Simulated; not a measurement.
`C=CCN` and `C=CCN[SiH3]` differ in one atom or group.

PBE0-D4/def2-TZVP geometries, multiplicity 1. Each molecule was computed in one conformer, which needn't be the lowest.

| property | `C=CCN` |
| --- | --- |
| size of the dipole moment (ωB97M-V/def2-TZVPP) / D | 1.41 |
| zero-point energy (PBE0-D4/def2-TZVP) / kJ/mol | 256.6 |
| ideal-gas entropy at 298 K and 1 bar (rigid rotor, harmonic PBE0-D4/def2-TZVP) / J/(mol·K) | 297 |
| HOMO energy (PBE0/def2-TZVPP) / eV | -6.87 |
| HOMO–LUMO gap (PBE/def2-TZVPP) / eV | 4.59 |
| HOMO–LUMO gap (PBE0/def2-TZVPP) / eV | 7.12 |

**Question.** What does the change do to each property? (Best estimate.)

**Answer.** Computed: 
```csv
property,`C=CCN[SiH3]`,shift
size of the dipole moment (ωB97M-V/def2-TZVPP) / D,1.02,-0.39
zero-point energy (PBE0-D4/def2-TZVP) / kJ/mol,295.9,39.3
"ideal-gas entropy at 298 K and 1 bar (rigid rotor, harmonic PBE0-D4/def2-TZVP) / J/(mol·K)",354,57
HOMO energy (PBE0/def2-TZVPP) / eV,-6.84,0.03
HOMO–LUMO gap (PBE/def2-TZVPP) / eV,4.54,-0.05
HOMO–LUMO gap (PBE0/def2-TZVPP) / eV,6.86,-0.26
```

The zero-point energy changes by 39.3 kJ/mol with +9 modes. Dipoles are sizes alone; their direction can turn. Modes under 60 cm⁻¹, often nearly free rotors, make the harmonic entropy too high.

Positive LUMOs are unbound, so they and the gaps depend on the basis.

Wall-clock times of runs on species here (11 to 14 atoms): PBE0-D4/def2-TZVPP single point (2 runs), 1.9 to 4.2 s each; B97M-V/def2-TZVPP single point (2 runs), 6 to 13 s each; wB97M-V/def2-TZVPP single point (2 runs), 7 to 16 s each; PBE0-D4/def2-TZVP relaxation (2 runs), 14 to 67 s each; PBE0-D4/def2-TZVP vibrational analysis (2 runs), 86 s to 4.2 min each. They ran on 2 to 4 threads (processor not recorded). The program was a development build.
